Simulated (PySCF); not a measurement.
**Field gradients at the hydrogen positions**

Compound: C5H8F2P (charge +1).
Geometry (GFN2-xTB, Å), atoms numbered from 1 in this order:
```xyz
16
C5H8F2P angstrom
C      2.213   -0.072   -0.754
P      0.842   -0.184    0.406
C     -0.335    1.211    0.431
C     -1.747    0.599    0.317
C     -1.628   -0.843   -0.065
F     -2.727   -1.492   -0.369
C     -0.400   -1.387   -0.058
F     -0.059   -2.638   -0.348
H      1.832    0.150   -1.753
H      2.742   -1.029   -0.779
H      2.907    0.710   -0.441
H      1.341   -0.481    1.661
H     -0.119    1.856   -0.425
H     -0.225    1.818    1.332
H     -2.292    0.668    1.263
H     -2.353    1.123   -0.428
```

Level: PBE0/pcSseg-1 (PySCF, non-relativistic); Q(2H) = 0.00286 b; rigid geometry, the same for H and D, with no vibrational averaging.

Question: Rank these positions by the coupling χzz of a deuteron there, largest first.
A. H16 (methylene hydrogen)
B. H12 (P–H hydrogen)
C. H9 (methyl hydrogen)

Answer: C (200 kHz), A (195 kHz), B (128 kHz).

Question: Tabulate Vzz, the asymmetry η and χzz = 234.96 MHz × Q × Vzz for every hydrogen position.

Answer: 
```tsv
atom	bonded to	bond length (Å)	Vzz (au)	η	χzz (kHz)
H9	C1	1.092	0.2969	0.04	200
H10	C1	1.093	0.2945	0.05	198
H11	C1	1.091	0.2998	0.05	201
H12	P2	1.384	0.1908	0.01	128
H13	C3	1.094	0.2914	0.04	196
H14	C3	1.091	0.2965	0.04	199
H15	C4	1.094	0.2890	0.04	194
H16	C4	1.093	0.2905	0.04	195
```

Question: Average by the element that carries the hydrogen.

Answer: on C: 198 kHz over 7 positions, mean bond length 1.093 Å; on P: 128 kHz over 1 position, mean bond length 1.384 Å.

Question: A static deuteron (I = 1) shows a doublet split by (3/2)χ, (3/4)χ(1 + η) and (3/4)χ(1 − η) with the field along z, y and x of the gradient. What are these for H12?

Answer: With |χ| = 128.2 kHz and η = 0.008: 192, 97 and 95 kHz, to first order and without motion.

One conformer (not necessarily the lowest) at the GFN2-xTB geometry, without solvent, vibrations or thermal averaging. GFN2-xTB bond lengths can be off by several hundredths of an ångström, more for odd bonds, and the gradients follow them. With so small a basis the couplings can be 20 % off.

Time and hardware: the PBE0/pcSseg-1 NMR shielding run behind this (16 atoms in its input) took 41 s on one thread of Arm Neoverse N1, with a peak memory of 0.83 GiB. The host was shared with other jobs, which can slow a run.
